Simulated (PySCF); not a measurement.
PySCF input:

```python
from pyscf import gto, scf, dft

mol = gto.M(
    atom='''
    B    -0.85573650   -0.00493450   -0.02237294
    N     0.51584742   -0.10079013    0.00863416
    H    -1.47797506    1.01043132    0.00900960
    H     1.13550828    0.69831676    0.06203764
    H     1.01021735   -0.97854462   -0.01962167
    ''',
    basis='def2-tzvpd',
    charge=0,
    spin=1,
    verbose=4,
)

mf = dft.UKS(mol, xc='m062x').density_fit(auxbasis='def2-universal-jkfit')
mf.grids.level = 4
mf.conv_tol = 1e-9
mf.max_cycle = 100
mf.max_memory = 1500
mf.kernel()
if not mf.converged:
    mf = mf.newton()
    mf.kernel(mf.make_rdm1())
for _ in range(2):
    mo, _, stable, _ = mf.stability(return_status=True)
    if stable:
        break
    mf.kernel(mf.make_rdm1(mo, mf.mo_occ))
mf.analyze()
```

Problem. Which total energy does the run end on?

Solution. -81.35806 Eh (M06-2X/def2-TZVPD).
